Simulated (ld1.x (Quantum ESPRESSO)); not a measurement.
**Pseudopotential generation for polonium: TM, BLYP, scalar-relativistic.**

```
Element                 : polonium
Generator               : ld1.x (Quantum ESPRESSO) 7.5
Type                    : norm-conserving Troullier–Martins (Kleinman–Bylander form)
Functional              : BLYP
Relativity              : scalar-relativistic
Frozen core             : [Xe] 4f14
Valence charge          : 16
Reference configuration : 5d10 6s2 6p2 (charge +2)
Partial waves           : 6s (bound): rc 1.65 bohr; 6p (bound): rc 2.30 bohr; 5d (bound): rc 1.45 bohr
Local potential         : the d channel
Core correction         : a·sin(br)/r model core inside 1.30 bohr
```

All-electron outer shells of the reference configuration (BLYP, scalar-relativistic, ld1.x):

```json
{"shell": "5p", "level (eV)": "-124.29", "outermost node (bohr)": "0.47", "outermost maximum (bohr)": "0.83"}
{"shell": "5d", "level (eV)": "-51.21", "outermost node (bohr)": "0.50", "outermost maximum (bohr)": "0.99"}
{"shell": "6s", "level (eV)": "-33.88", "outermost node (bohr)": "0.95", "outermost maximum (bohr)": "1.77"}
{"shell": "6p", "level (eV)": "-21.10", "outermost node (bohr)": "1.10", "outermost maximum (bohr)": "2.19"}
```

What the tests gave:

```
Cutoffs needed           : 60 Ry and 100 Ry (the cutoffs (Ry, on a coarse ladder) from which the occupation-weighted sum of valence levels, in a spherical-Bessel basis at the reference potential, stays within 10 and 1 mRy of its value at 400 Ry)
Ghost test               : ghost states, extra bound levels that the all-electron valence spectrum of the same l lacks: s at -126.2 eV, p at -47.7 eV; a true bound ghost makes a file unfit for plane-wave use (spherical-Bessel basis up to 400 Ry, 20 bohr box)
Largest excitation error : -32 meV (all-electron minus pseudo) for 5d10 6s0 6p6, out of 7 test configurations
```

Generation and tests took about 3.6 s on one core of a shared server CPU.
